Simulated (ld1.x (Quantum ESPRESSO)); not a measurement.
# U: ultrasoft pseudisation with PBE, scalar-relativistic reference atom.

- Element: uranium (U)
- Generator: ld1.x (Quantum ESPRESSO) 7.5
- Type: ultrasoft
- Functional: PBE
- Relativity: scalar-relativistic
- Frozen core: [Xe] 4f14 5d10 6s2
- Valence charge: 12
- Reference configuration: 5f3 6p6 6d1 7s1.5 7p0 (charge +0.5)
- Partial waves: 7s (bound): rcut 3.00, rcutus 3.35 bohr; 7s channel at -0.05 Ry: rcut 3.00, rcutus 3.35 bohr; 6p (bound): rcut 2.35, rcutus 2.80 bohr; 7p (bound, empty): rcut 2.35, rcutus 2.80 bohr; 6d (bound): rcut 2.55, rcutus 2.85 bohr; 6d channel at -0.05 Ry: rcut 2.55, rcutus 2.85 bohr; 5f (bound): rcut 1.45, rcutus 1.90 bohr; 5f channel at 0.25 Ry: rcut 1.45, rcutus 1.90 bohr
- Local potential: all-electron potential smoothed inside 2.75 bohr (lloc = -1)
- Core correction: a·sin(br)/r model core inside 1.75 bohr
- Augmentation charge: PSQ, radius 1.30 bohr

All-electron outer shells of the reference configuration (PBE, scalar-relativistic, ld1.x):

```csv
shell,level (eV),outermost node (bohr),outermost maximum (bohr)
5d,-101.87,0.43,0.80
6s,-50.76,0.78,1.35
6p,-26.14,0.89,1.61
7s,-6.68,1.75,3.42
5f,-6.23,0.44,1.05
6d,-4.99,1.07,2.38
7p,-3.15,2.20,4.67
```

Is a potential produced?

No. ld1.x (Quantum ESPRESSO) 7.5 stopped with "chargeps: negative rho": the pseudo-density turned negative during the self-consistent test, most likely because a state had been found with a wrong node count and its wave set to zero before. Before that it printed "Warning: n=1, l=0 expected 0 nodes, found 1".

The calculation behind this lasted 0.26 s of wall time on one thread (processor not recorded).
